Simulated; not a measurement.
Reaction: PN (SMILES N#P) → PN+ (parent SMILES N#P, doublet) + e-
Each species at its own B3LYP-D3(BJ)/def2-TZVP minimum.

Quantity: adiabatic ionisation energy (electronic), in eV. Open shells are spin-unrestricted; no spin-orbit coupling. CBS(X,Y): correlation extrapolated as X^-3, Hartree-Fock from the larger set (Q,5: extrapolated as (X+1)exp(-9√X)). A bracket is a step between two methods taken in the basis named. Functionals run without relativity, which enters their differences. 'core' is core correlation in cc-pwCVTZ (1s frozen past Ne), 'X2C' scalar relativity in cc-pVTZ-DK, both at CCSD(T). The restricted determinant of NP (N#P, singlet) is unstable towards broken spin symmetry in at least one set run. The UHF reference of NP+ (parent SMILES N#P, doublet) is spin-contaminated (<S^2> up to 0.65 over the pure value in the sets run). The spin of NP+ (parent SMILES N#P, doublet) was assumed, and the state is the lowest solution found for it.

CCSD(T)/CBS(cc-pV(Q+d)Z,cc-pV(5+d)Z) + [CCSDT(Q) - CCSD(T)]/cc-pV(Q+d)Z + [CCSDTQ - CCSDT(Q)]/cc-pV(D+d)Z + core + X2C gives 11.89 eV.

**Question.** What does PBE/def2-TZVPD give here, and how do the other levels compare?

**Answer.** PBE gives 11.75 eV, 0.14 eV below it. Differences of the others: r2SCAN/def2-TZVPD -0.15; B3LYP/def2-TZVPD -0.04; PBE0/def2-TZVPD -0.11; wB97M-V/def2-TZVPD -0.02; CCSD(T)/CBS(cc-pV(Q+d)Z,cc-pV(5+d)Z) + core + X2C 0.09 eV.
